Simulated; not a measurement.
Species: CH$_{2}$Br$_{2}$, SMILES `BrCBr` (charge 0, multiplicity 1).

Task: Give a relaxed geometry from the program with B3LYP-D3(BJ)/def2-TZVP.

Result: The end point of this relaxation (the molecule has only one conformer).
Z-matrix (Å, degrees):
```
C
H 1 1.0813
H 1 1.0813 2 112.52
Br 1 1.9436 2 107.62 3 118.40
Br 1 1.9436 2 107.62 3 -118.40
```
